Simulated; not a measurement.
Species: K II. Configuration: [Ar] (the NIST ground configuration). Method: scalar-relativistic Kohn-Sham, PBE, spin-unpolarised, spherical densities, point nucleus; computed with a radial shooting solver on a logarithmic mesh with Libxc functionals.

Unscreened Slater integrals over Kohn-Sham orbitals (hartree).

F0(3p,3p): 0.63524
F2(3p,3p): 0.31706
F0(3p,3s): 0.67062
G1(3p,3s): 0.44294
F0(3p,2p): 0.87080
F2(3p,2p): 0.15233
G0(3p,2p): 0.059603
G2(3p,2p): 0.060541
F0(3p,2s): 0.85882
G1(3p,2s): 0.045612
F0(3s,3s): 0.71212
F0(3s,2p): 0.94990
G1(3s,2p): 0.072067
F0(3s,2s): 0.93949
G0(3s,2s): 0.057767
F0(2p,2p): 2.6128
F2(2p,2p): 1.2183
F0(2p,2s): 2.4462
G1(2p,2s): 1.4368
F0(2s,2s): 2.3366

The calculation behind this took 0.07 s (wall time) on one thread (processor not recorded).
